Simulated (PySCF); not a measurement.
# Telling isomers of C7H6N2O apart by NMR

- σ from GIAO-PBE0/pcSseg-1
- GFN2-xTB structure
- program: PySCF 2.14
- no solvent, equivalent nuclei averaged, a single conformation, non-relativistic

Referencing at the same level of theory: ¹H (σ = 31.72 ppm), ¹³C (σ = 186.93 ppm) vs TMS. Where no couplings were computed, multiplicities follow the n + 1 count of equivalent neighbours, and m marks all less simple cases (inequivalent or close neighbours, rings, F or P nearby). Shifts are as computed. Against solution values, carbons near 30 ppm lie about +3 ppm off and those near 130 ppm about +5 ppm. Of 1211 compounds with measured shifts, 218 miss one by over three times the rms of a fit or turn the order of signals round; such compounds aren't used in these exercises. OH and NH positions are gas-phase values without hydrogen bonding to other molecules.

(1) Tabulate the signals of `N#C[C@@]12CCC[C@]1(C#N)O2`, `Nc1coc2cnccc12`, `C#Cc1nnc(C2CC2)o1` and their relative energies.

(2) What is the quickest way to tell N#C[C@@]12CCC[C@]1(C#N)O2 from C#Cc1nnc(C2CC2)o1?

(3) What is the quickest way to tell Nc1coc2cnccc12 from C#Cc1nnc(C2CC2)o1?

(4) What is the quickest way to tell N#C[C@@]12CCC[C@]1(C#N)O2 from Nc1coc2cnccc12?

## Answers

(1) 
```json
{"SMILES": "N#C[C@@]12CCC[C@]1(C#N)O2", "carbon types": "4×C 3×CH2", "δC": "119.7, 55.6, 34.5, 22.6", "δH": "2.31 (m, 2H), 1.89 (m, 2H), 1.71 (m, 1H), 1.60 (m, 1H)", "E rel. (kcal/mol)": "37.9"}
{"SMILES": "Nc1coc2cnccc12", "carbon types": "3×C 4×CH", "δC": "157.1, 146.0, 139.0, 135.8, 134.0, 132.5, 116.0", "δH": "9.06 (s, 1H), 8.80 (d, 1H), 7.54 (d, 1H), 7.41 (s, 1H), 3.24 (br s, 2H)", "E rel. (kcal/mol)": "0.0"}
{"SMILES": "C#Cc1nnc(C2CC2)o1", "carbon types": "3×C 2×CH 2×CH2", "δC": "177.5, 155.3, 94.4, 74.7, 14.7, 10.3", "δH": "3.11 (s, 1H), 1.97 (m, 1H), 1.46 (m, 2H), 1.22 (m, 2H)", "E rel. (kcal/mol)": "71.6"}
```

Energies are electronic energies at PBE0/pcSseg-1 on these geometries, without zero-point or thermal terms, each for the one conformer computed, which needn't be the lowest.

(2) Count the carbon signals: 4 against 6. The first has a nitrile carbon (C) at 119.7 ppm, the second a terminal alkyne carbon (CH) at 94.4 ppm. Their most deshielded carbons lie at 119.7 and 177.5 ppm. In the proton spectra the most deshielded non-exchanging signals are 2.31 (m, 2H) and 3.11 (s, 1H).

(3) Count the carbon signals: 7 against 6. The first has an aromatic CH next to a ring nitrogen at 146.0 ppm, the second a three-membered-ring carbon (CH2) at 14.7 ppm. Their most deshielded carbons lie at 157.1 and 177.5 ppm. In the proton spectra the most deshielded non-exchanging signals are 9.06 (s, 1H) and 3.11 (s, 1H).

(4) Count the carbon signals: 4 against 7. The first has an epoxide ring carbon (C) at 55.6 ppm, the second an aromatic CH next to a ring nitrogen at 146.0 ppm. Their most deshielded carbons lie at 119.7 and 157.1 ppm. In the proton spectra the most deshielded non-exchanging signals are 2.31 (m, 2H) and 9.06 (s, 1H).

Time and hardware: 3 timed runs behind this (PBE0/pcSseg-1 NMR shielding; inputs of 16 atoms) took 24 to 94 s of wall time each, on one thread of Arm Neoverse V2 (where recorded). Some hosts were shared, so the times are rough.
